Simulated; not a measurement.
Values are calculated unless marked as measured or tabulated.
Coulomb parameter of the 3d shell of the vanadium ion V+ in the model configuration [Ar] 3d3 4s1, as a second difference U = [E(n + 0.25) + E(n - 0.25) - 2 E(n)] / (0.25)^2 with all orbitals relaxed. "Bare": the charge of the atom changes with n. "Screened": the 4s shell takes up the change at fixed total charge, which measures U(3d,3d) + U(4s,4s) - 2 U(3d,4s). Level of theory: Dirac Kohn-Sham, LDA (Slater exchange, Perdew-Wang correlation), spin-unpolarised, spherical densities, finite nucleus; open shells are shared between the two j in proportion to 2j + 1; Fermi nuclear charge, rms radius 3.6002 fm (a radial shooting solver on a logarithmic mesh with Libxc functionals). Estimate both.

Answer. U(bare) = 12.387 eV, U(screened by 4s) = 2.720 eV.

Run times: 5 timed runs behind this took 0.08 to 0.09 s of wall time each (median 0.09 s), on one thread (processor not recorded).
